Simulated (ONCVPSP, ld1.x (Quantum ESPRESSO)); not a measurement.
Pseudopotentials across the periodic table

Generated with ld1.x 7.5 (TM, RRKJ, ultrasoft, PAW), atompaw 4.2 or ONCVPSP 4.0.1. The cutoff is in Ry: for ld1.x and atompaw files where the sum of valence levels is converged to 10 mRy in a Bessel basis, for ONCV files where the hardest occupied wave has 1 mHa per electron of residual kinetic energy. The error is the largest all-electron minus pseudo excitation energy over each file’s own test configurations (ionisations up to +4, promotions, holes and added fractions of an electron), all of which were solved. The labels leave out finer settings (local radius, basis sizes, second energies), which also bear on the numbers. Spin-polarised tests are not counted. The rows are a selection from randomly drawn settings: files with unsolved tests, undetermined cutoffs or missed reference levels are left out.

A true bound ghost makes a file unfit for plane-wave use even where its test errors are small: the radial tests pick states by their node count and pass the ghost by.

| element | potential | cutoff (Ry) | largest error (meV) | bound ghosts |
| --- | --- | --- | --- | --- |
| O | ultrasoft, LDA (PZ), non-relativistic, rc 0.85/1.45 (sp), local smoothed, core correction no, reference 2s2 2p3 | 35 | +768 | none |
| Sn | ONCV, PBEsol, scalar-relativistic, rc 1.50/1.50/1.25 (spd), local d, core correction yes, reference 4s2 4p6 4d10 5s2 5p1, qcut 6.2/11.4/12, projectors 2/2/0 | 93 | -98 | none |
| I | ONCV, PBE, scalar-relativistic, rc 1.20/1.40/1.50 (spd), local smoothed, core correction no, reference 4s2 4p6 4d10 5s2 5p5, qcut 13.1/12.4/10.4, projectors 2/3/2 | 113 | +53 | none |
| Ba | ONCV, PBE, scalar-relativistic, rc 2.80/2.10/4.00 (spd), local smoothed, core correction yes, reference 5s2 5p6 5d0.5 6s1.5, qcut 3.6/4.1/3.7, projectors 2/2/2 | 15 | -194 | none |
| Ta | TM semilocal, PBE, scalar-relativistic, rc 2.00/2.45/1.50 (spd), local d, core correction yes, reference 5d3 6s1.5 6p0.5 | 30 | -28 | none |
| Pt | ONCV, PBE, fully relativistic, rc 1.65/1.60/2.45/2.10 (spdf), local smoothed, core correction yes, reference 5s2 5p6 5d8.5, qcut 5.9/7.1/5/5.9, projectors 2/3/2/2 | 33 | +15 | none |

Q: Fill in the row for Pu: ONCV, PBE, scalar-relativistic, rc 2.45/2.30/2.45/1.85 (spdf), local smoothed, core correction yes, reference 5f6 6s2 6p6 7s1, qcut 5.9/6.4/3.6/10.9, projectors 3/2/2/1.

A: cutoff 84 Ry, largest error -131 meV, bound ghosts: none.

Q: Fill in the row for Tc: ONCV, PBE, scalar-relativistic, rc 2.95/2.55/1.85 (spd), local smoothed, core correction yes, reference 4d5 5s2, qcut 1.9/3.3/9.8, projectors 1/2/2.

A: cutoff 48 Ry, largest error -808 meV, bound ghosts: s.

Cost: 8 timed runs behind this took 2.4 to 7.2 s of wall time each (median 3.9 s), on one thread (processor not recorded).
